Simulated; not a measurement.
`[F][In]([F])[F]` + `CCO` → `CC[O][In]([F])[F]` + H–F  (ligand exchange at the In–F bond)

Computed with an electronic-structure code on PBE0-D4/def2-TZVP structures; ΔE is electronic, products minus reactants. CCSD(T)/CBS is the MP2 limit (def2-TZVPP, def2-QZVPP) plus CCSD(T) − MP2 in def2-TZVPP, frozen cores. This one scheme is used for every species. Functionals use def2-TZVPP. Elements past krypton have def2 core potentials. For In outer-core shells are correlated without core-valence functions, which leaves a few kJ/mol of doubt a bond. One conformer a species, not always the lowest.

| level | ΔE (eV) |
| --- | --- |
| r2SCANh-D4 | 0.20 |
| PBE0 | 0.24 |

Question: What does CCSD(T)/CBS give? (Estimate.)

Answer: The calculation gave: +0.10 eV. The listed levels differ from it by 0.10, 0.14 eV.

Largest T1 diagnostic among the species: 0.018.

Leaving LDA and LC-ωPBE aside and taking each functional with its dispersion term where it has one, the values, not all of them listed here, spread over 0.08 eV, from PBE-D4 to B97M-V. LDA lies −0.15 eV from PBE without D4. At CCSD(T), def2-SVP lies +0.13 eV from the extrapolated value and def2-TZVPP +0.03 eV. The D4 term adds −0.10 eV with B3LYP and −0.05 eV with PBE0; it sums over pairs of atoms, weighted by their polarisabilities, and B3LYP, whose exchange is more repulsive, gets the larger term.

B3LYP here is the variant with VWN-RPA as its local correlation; programs differ in this.

CCSD(T)/CBS has its own doubt, a few kJ/mol and more with outer-core shells, so smaller differences from it don't rank the levels.

Wall times of runs on species here (2 to 11 atoms): CCSD(T)/def2-QZVPP single point, 0.75 s on 2 threads; LC-wPBE/def2-TZVPP single point, 3.1 s on 4 threads; MP2/def2-QZVPP single point (3 runs), 15 to 26 s each on 2 to 4 threads; PBE0-D4/def2-TZVP vibrational analysis (4 runs), 1.2 s to 3.6 min each on 2 to 4 threads. The processor was Arm Neoverse V2 (where recorded). Some hosts were shared with other jobs. The program was a development build.
